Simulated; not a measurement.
Reactions of H4P2, SMILES `PP`.

Gas-phase electronic energies from the program, PBE0-D4/def2-TZVP geometries. CBS: MP2 limit from def2 TZ/QZ plus the TZ coupled-cluster correction, frozen cores. Small cases extrapolate CCSD(T) itself. DFT in def2-TZVPP. B3LYP here is the variant with VWN-RPA as its local correlation; programs differ in this. Elements past krypton have def2 core potentials. For Ge, Sb, Se outer-core shells are correlated without core-valence functions, which leaves a few kJ/mol of doubt a bond. Scalar relativity is left out up to krypton. Each species was taken in one conformer, which may not be the lowest.

```
                                                          reaction  PBE-D4 (kJ/mol)  r2SCAN-D4 (kJ/mol)  B3LYP-D4 (kJ/mol)  CCSD(T)/CBS(def2) (kJ/mol)
                        `PP` + `[F][AlH2]` → `[F][AlH][PH2]` + PH₃              -49                 -52                -47                         -50
`PP` + `[CH3][GeH]([SiH3])[SH]` → `[CH3][GeH]([SiH3])[PH2]` + `PS`               16                  18                 18                          18
                                   `PP` + `N=CF` → `F/C=N/P` + PH₃               36                  32                 27                          30
               `PP` + `[SiH3][O][SbH2]` → `P[O][SbH2]` + `[SiH3]P`               81                  89                 89                          90
                                     `PP` + `CNC` → `CN(C)P` + PH₃               25                  21                 15                          16
                               `PP` + `N=C(F)F` → `FC(F)=NP` + PH₃               31                  28                 22                          28
                         `PP` + `C#C[SiH2]S` → `C#C[SiH2]P` + `PS`               27                  30                 30                          31
                                      `PP` + H₂Se → `P[SeH]` + PH₃              -13                 -14                -17                         -16
                                             `PP` + H₂ → PH₃ + PH₃              -10                 -15                -20                         -19
```

Largest T1 diagnostic: 0.015, for `P[O][SbH2]`.

Extrapolated directly: `PP` + H₂ → PH₃ + PH₃.

Wall-clock times of runs on species here (2 to 13 atoms): PBE0-D4/def2-TZVPP single point (21 runs), 0.05 to 4.7 s each; PBE-D4/def2-TZVPP single point (21 runs), 0.1 to 3.5 s each; B3LYP-D4/def2-TZVPP single point (21 runs), 0.1 to 7.5 s each; PBE0-D4/def2-TZVP relaxation (21 runs), 0.15 to 77 s each; CCSD(T)/def2-TZVPP single point (21 runs), 0.1 s to 4.5 min each; PBE0-D4/def2-TZVP vibrational analysis (19 runs), 0.15 s to 2.7 min each. They ran on 2 to 4 threads of various AMD EPYC, Arm Neoverse and Intel Xeon processors (where recorded). Some hosts were shared, so the times are rough. The program was a development build.
